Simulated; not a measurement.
Polarisability of the radon ion Rn8+, [Xe] 4f14 5d10, at imaginary frequency. Calculated with a radial shooting solver on a logarithmic mesh with Libxc functionals: scalar-relativistic Kohn-Sham, LB94 model potential, spin-polarised, spherical densities, finite nucleus; Fermi nuclear charge, rms radius 5.6915 fm. Response by self-consistent Sternheimer equations with the Hartree and adiabatic LDA kernel, the relativistic mass of each level held fixed and spin-orbit coupling left out.

| w (hartree) | alpha1(iw) (bohr^3) | alpha2(iw) (bohr^5) |
|---|---|---|
| 0.00266 | 1.548 | 2.412 |
| 0.0143 | 1.547 | 2.412 |
| 0.0360 | 1.547 | 2.411 |
| 0.0697 | 1.547 | 2.409 |
| 0.118 | 1.545 | 2.402 |
| 0.186 | 1.541 | 2.389 |
| 0.280 | 1.534 | 2.360 |
| 0.413 | 1.518 | 2.306 |
| 0.605 | 1.486 | 2.204 |
| 0.892 | 1.421 | 2.033 |
| 1.35 | 1.292 | 1.777 |
| 2.12 | 1.055 | 1.436 |
| 3.59 | 0.6926 | 1.003 |
| 6.94 | 0.3134 | 0.4963 |
| 17.5 | 0.08389 | 0.1177 |

Static values: alpha1 = 1.548 bohr^3 (0.2293 angstrom^3; uncoupled 2.385), alpha2 = 2.412 bohr^5, alpha3 = 4.825 bohr^7. C6 = 5.885, C8 = 42.63, triple-dipole C9 = 6.568 atomic units. One-pole (London) frequency 4 C6 / (3 alpha1^2) = 3.277 hartree, against 5.798 for minus the highest occupied eigenvalue.

Timing: the run behind this took 1.4 s of wall time on one thread (processor not recorded).
